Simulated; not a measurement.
Reaction: H2SiO (oxosilane, SMILES O=[SiH2]) + H+ → H3SiO+ (SMILES [OH+]=[SiH2])
Each species at its own B3LYP-D3(BJ)/def2-TZVP minimum.

Total energies in hartree. Radicals and triplets start from unrestricted determinants; spin-orbit coupling is neglected. Correlated methods leave the cores frozen. No relativity. The T1 diagnostic of H2OSi (O=[SiH2], singlet) reaches 0.025 in the sets run.

```csv
species,HF/cc-pV(T+d)Z,CCSD(T)/cc-pV(T+d)Z,HF/cc-pV(Q+d)Z,CCSD(T)/cc-pV(Q+d)Z,CCSDT(Q)/cc-pV(T+d)Z
"1: H2SiO (oxosilane, SMILES O=[SiH2])",-364.98686,-365.37464,-364.99721,-365.41049,-365.37630
2: H3SiO+ (SMILES [OH+]=[SiH2]),-365.33653,-365.70714,-365.34659,-365.74169,-365.70815
```

### Question
Work out the proton affinity (enthalpy at 298 K, B3LYP-D3(BJ) rigid-rotor harmonic-oscillator terms), positive where energy is released in kJ/mol: take Hartree-Fock from cc-pV(Q+d)Z, extrapolate the CCSD(T) correlation energy as X^-3 (X = 3, 4), and add CCSDT(Q) - CCSD(T) in cc-pV(T+d)Z. The further terms named in the bracket sum to -0.00943 hartree. 1 hartree = 2625.5 kJ/mol.

### Answer

Species 1: correlation (64·(-0.41328) - 27·(-0.38778))/37 = -0.43189; step -0.00166; E1 = -364.99721 + (-0.43189) + (-0.00166) = -365.43076
H+ has no electrons: E = 0
Species 2: correlation (64·(-0.39510) - 27·(-0.37061))/37 = -0.41297; step -0.00101; E2 = -365.34659 + (-0.41297) + (-0.00101) = -365.76057
+1·E1 -1·E2 -0.00943 = 0.32038 hartree = 841.2 kJ/mol.
